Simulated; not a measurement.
Gas-phase electronic energies from the program, PBE0-D4/def2-TZVP geometries. CCSD(T)/CBS adds triple-zeta CCSD(T) − MP2 to the extrapolated MP2 energy (def2 sets, frozen cores). Functionals use def2-TZVPP. B3LYP here is the variant with VWN-RPA as its local correlation; programs differ in this. Each species was taken in one conformer, which may not be the lowest.

`COB[SiH2][SiH3]` + `BC(=C)C` → `CBOC` + `BC(=C)[SiH2][SiH3]`  (redistribution)

CCSD(T)/CBS gives -56.6 kJ/mol.

Q: Another level gave -61.8 kJ/mol. Which?
A. MP2/def2-TZVPP
B. PBE0/def2-TZVPP
C. PBE/def2-TZVPP
D. B3LYP-D4/def2-TZVPP

A: A. MP2/def2-TZVPP -61.8, B3LYP-D4 -55.9, PBE -45.0, PBE0 -49.4 kJ/mol.

Largest T1 diagnostic among the species: 0.015.

From PBE to PBE0 (25 % exact exchange), in def2-TZVPP and without D4, ΔE moves by −4.3 kJ/mol. The D4 term adds −3.6 kJ/mol with B3LYP and −2.1 kJ/mol with PBE0; it sums over pairs of atoms, weighted by their polarisabilities, and B3LYP, whose exchange is more repulsive, gets the larger term.

CCSD(T)/CBS has its own doubt, a few kJ/mol and more with outer-core shells, so smaller differences from it don't rank the levels.

Wall-clock times of runs on species here (11 to 14 atoms): PBE0-D4/def2-TZVPP single point (4 runs), 2.5 to 5.5 s each; CCSD(T)/def2-TZVPP single point (4 runs), 73 s to 17 min each. They ran on 2 to 4 threads of Arm Neoverse V1 or Arm Neoverse V2 (where recorded). Some hosts were shared, and the program was a development build.
